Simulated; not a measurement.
Reaction (ligand exchange at the Si–C bond): `NC([SiH3])S` + `[OH][Mg][Cl]` → `[SiH3][O][Mg][Cl]` + `NCS`

Program: an electronic-structure code. Geometries: PBE0-D4/def2-TZVP. ΔE: electronic, gas phase. CCSD(T)/CBS is the MP2 limit (def2-TZVPP, def2-QZVPP) plus CCSD(T) − MP2 in def2-TZVPP, frozen cores. DFT in def2-TZVPP. For Mg outer-core shells are correlated without core-valence functions, which leaves a few kJ/mol of doubt a bond. Each species was taken in one conformer, which may not be the lowest.

```tsv
level	ΔE (kcal/mol)
ωB97M-V	-28.8
CCSD/CBS(def2)	-30.9
```

Problem. What does CCSD(T)/CBS give? (Best estimate.)

Solution. The program gave: -29.9 kcal/mol. The listed levels differ from it by 1.1, -1.0 kcal/mol.

Largest T1 diagnostic among the species: 0.011.

In def2-TZVPP, CCSD(T) changes the Hartree–Fock value by +6.7 kcal/mol (the triples alone add +1.0 kcal/mol) and MP2 changes it by +7.3 kcal/mol. From PBE to PBE0 (25 % exact exchange), in def2-TZVPP and without D4, ΔE moves by −1.5 kcal/mol. The D4 term adds +2.0 kcal/mol with B3LYP and +1.1 kcal/mol with PBE0; it sums over pairs of atoms, weighted by their polarisabilities, and B3LYP, whose exchange is more repulsive, gets the larger term.

B3LYP here is the variant with VWN-RPA as its local correlation; programs differ in this.

CCSD(T)/CBS has its own doubt, a few kJ/mol and more with outer-core shells, so smaller differences from it don't rank the levels.

Wall-clock times of runs on species here (4 to 11 atoms): PBE0-D4/def2-TZVPP single point (4 runs), 0.65 to 5.5 s each; wB97M-V/def2-TZVPP single point (4 runs), 2.7 to 23 s each; PBE0-D4/def2-TZVP relaxation (4 runs), 11 to 48 s each; CCSD(T)/def2-TZVPP single point (4 runs), 2.3 s to 2.4 min each. They ran on 2 to 4 threads of various Arm Neoverse processors (where recorded). Some hosts were shared, and the program was a development build.
